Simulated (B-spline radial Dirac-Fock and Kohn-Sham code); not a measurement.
## X-ray scattering factor of Nb⁴⁰⁺

System: Nb⁴⁰⁺ in the configuration 1s1.

Input of the calculation (task.json; shells as n, l, electrons):

```json
{"items": [{
  "Z": 41,
  "q": 40,
  "cfg": [[1, 0, 1]],
  "A": 93,
  "rrms": 4.324,
  "do": ["scatter"],
  "s": [0.0, 0.06, 0.07, 0.08, 0.1, 0.12, 0.14, 0.17, 0.21, 0.25, 0.29, 0.35, 0.42, 0.51, 0.61, 0.72, 0.87, 1.04, 1.25, 1.49, 1.79, 2.14, 2.56],
  "pz": [0, 0.1, 0.14, 0.21, 0.3, 0.43, 0.61, 0.88, 1.3, 1.8, 2.6, 3.8, 5.4, 7.8, 11.0, 16.0, 23.0, 33.0, 48.0, 69.0, 99.0],
  "hv_scatter": [5000, 8047.8, 10000, 17479.3, 20000, 100000, 500000, 1000000]
}]}
```

Launch: `python xray_run.py task.json out`

Method: Dirac-Fock orbitals of the configuration average with a finite nucleus. Computed with a radial atomic solver. f₀ is the Fourier transform of the spherical electron density, S the Waller-Hartree incoherent function, and s = sin θ/λ. The electron scattering factor follows from the Mott-Bethe formula f_e = 0.023934 Å⁻¹·(Z − f₀)/s².

```tsv
s (Å⁻¹)	f₀	S	f_e (Å)
0	1.000	0.000	–
0.06	1.000	0.000	265.934
0.07	1.000	0.000	195.380
0.08	1.000	0.000	149.588
0.1	1.000	0.000	95.736
0.12	1.000	0.000	66.484
0.14	1.000	0.000	48.845
0.17	1.000	0.001	33.127
0.21	0.999	0.001	21.709
0.25	0.999	0.002	15.318
0.29	0.999	0.002	11.384
0.35	0.998	0.003	7.815
0.42	0.998	0.004	5.428
0.51	0.997	0.006	3.681
0.61	0.995	0.009	2.573
0.72	0.994	0.013	1.847
0.87	0.991	0.019	1.265
1.04	0.987	0.026	0.885
1.25	0.981	0.038	0.613
1.49	0.973	0.053	0.432
1.79	0.961	0.076	0.299
2.14	0.945	0.106	0.209
2.56	0.923	0.148	0.146
```

f₀ starts at the number of electrons, 1. The sum of ⟨r²⟩ over the electrons is 0.001691 bohr². For an ion f_e diverges as s goes to zero, because of the net charge.
